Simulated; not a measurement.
Species: Cu2+. Configuration: [Ne] 3s1 3p6 3d9 4s1 (not the ground configuration).

Calculated with a radial shooting solver on a logarithmic mesh with Libxc functionals: non-relativistic Kohn-Sham, r2SCAN, spin-polarised, spherical densities, point nucleus; open shells are filled with parallel spins first; meta-GGA in the generalised Kohn-Sham scheme.

Energy parts (eV):
| part | energy |
|---|---|
| total | -44491.402 |
| kinetic | 44460.235 |
| electron-nucleus | -105631.279 |
| Hartree | 18470.287 |
| exchange-correlation | -1790.645 |

Orbitals (lengths in bohr, moments of r in powers of bohr; <r^-3> diverges for s and p1/2; r(max) is where P^2 peaks; r(90%) holds 90 % of the orbital's charge):
orbital  occ.  eigenvalue (eV)   r(max)  r(90%)  <r^-3>      <r>
1s up       1        -8813.230  0.03489  0.0942       -  0.05291
1s down     1        -8812.483  0.03489  0.0942       -  0.05291
2s up       1        -1087.839   0.1995   0.368       -   0.2383
2s down     1        -1086.458   0.1996   0.368       -   0.2382
2p up       3        -956.6652   0.1595   0.339   674.6   0.2077
2p down     3        -955.3840   0.1595   0.339   675.0   0.2077
3s up       1        -151.5691   0.6183    1.06       -   0.7119
3s down     0        -147.3359   0.6201    1.07       -   0.7159
3p up       3        -109.8220   0.6190    1.13   87.73   0.7374
3p down     3        -105.8280   0.6211    1.14   86.55   0.7424
3d up       5         -39.7581   0.5873    1.44   9.156   0.8502
3d down     4         -36.3459   0.5897    1.47   8.998   0.8629
4s up       1         -25.4853    1.917    3.22       -    2.193
4s down     0         -22.5225    1.926    3.31       -    2.236
4p up       0         -17.5165    2.189    3.69   7.069    2.510

The highest occupied level is 4s up at -25.485 eV. The configuration is held as typed, so some empty levels lie below it. Summed over all electrons, <r^2> = 18.78 bohr^2, which gives a Langevin (diamagnetic) susceptibility term of -14.9 x 10^-6 cm^3/mol. The spin density at the nucleus is 117.0 e/bohr^3 (1s 1.5, 2s 0.1, 3s 105.1, 4s 10.3), a Fermi contact field of 6.13e+03 T.

Cost: the calculation behind this took 0.17 s on one thread (processor not recorded).
